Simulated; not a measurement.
Compare A (`B/C(=C\C)N=C`) with its isomer B (`BCC=C=NC`).

Program: an electronic-structure code. Geometries: PBE0-D4/def2-TZVP. ΔE: electronic, gas phase. CCSD(T)/CBS is the MP2 limit (def2-TZVPP, def2-QZVPP) plus CCSD(T) − MP2 in def2-TZVPP, frozen cores. DFT in def2-TZVPP. B3LYP here is the variant with VWN-RPA as its local correlation; programs differ in this. One conformer a species, not always the lowest.

Question: Which isomer does CCSD(T)/CBS put lower? Give the gap. (An estimate is asked.)

Answer: the program gave: A, by 11.2 kcal/mol.

Question: Give E(B) − E(A) in kcal/mol with HF/def2-TZVPP, CCSD/def2-TZVPP, PBE0-D4, CCSD(T)/def2-TZVPP, B3LYP-D4, ωB97M-V, MP2/def2-TZVPP. (An estimate is asked.)

Answer: the program gave: HF/def2-TZVPP 8.8, CCSD/def2-TZVPP 10.4, PBE0-D4 8.6, CCSD(T)/def2-TZVPP 11.1, B3LYP-D4 9.4, ωB97M-V 9.1, MP2/def2-TZVPP 10.2. None reverses the order clearly.

Largest T1 diagnostic: 0.013.

The D4 term adds +1.4 kcal/mol with B3LYP and +0.7 kcal/mol with PBE0; it sums over pairs of atoms, weighted by their polarisabilities, and B3LYP, whose exchange is more repulsive, gets the larger term. In def2-TZVPP, CCSD(T) changes the Hartree–Fock value by +2.4 kcal/mol (the triples alone add +0.8 kcal/mol) and MP2 changes it by +1.4 kcal/mol.

Wall-clock times of runs on species here (14 atoms): PBE0-D4/def2-TZVPP single point (2 runs), 2 to 3.1 s each; B97M-V/def2-TZVPP single point, 4.9 s; PBE0-D4/def2-TZVP relaxation (2 runs), 24 to 70 s each; CCSD(T)/def2-TZVPP single point (2 runs), 6.2 to 15 min each. They ran on 4 threads of Arm Neoverse V2 or Intel Xeon Platinum 8559C (where recorded). Some hosts were shared, and the program was a development build.
